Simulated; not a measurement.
Excited configurations of Es II: one electron is placed in a higher orbital outside [Rn] 5f11. The ground configuration is [Rn] 5f11 7s1. Calculated with a radial shooting solver on a logarithmic mesh with Libxc functionals: scalar-relativistic Kohn-Sham, PBE, spin-polarised, spherical densities, point nucleus; open shells are filled with parallel spins first (spin-orbit coupling, left out, can overturn this in heavy ions). Excitation = E - E(ground); binding = E(ion) - E, where the ion is the core of charge +2; n* = 2/sqrt(2 binding) in atomic units, and the quantum defect is n - n*.

outer orbital  excitation (eV)  binding (eV)     n*  eigenvalue (eV)
6d                       3.159         9.584  2.383           -6.142
6f                       9.129         3.614  3.880           -2.615
7p                       4.474         8.269  2.565           -6.323
7d                       7.992         4.751  3.384           -3.632
7f                      10.303         2.440  4.723           -1.870

The Delta-SCF ionisation energy is 12.743 eV (NIST Atomic Spectra Database: 12.2 eV, semi-empirical). Self-interaction in the functional shifts the binding energies and quantum defects, so they are the method's values and not measured ones. Open shells are spherical and high-spin; term and fine-structure splittings are not resolved. Spin-orbit splitting is averaged out at the scalar-relativistic level.

Cost: 7 timed runs behind this took 0.39 to 0.52 s of wall time each (median 0.4 s), on one thread (processor not recorded).
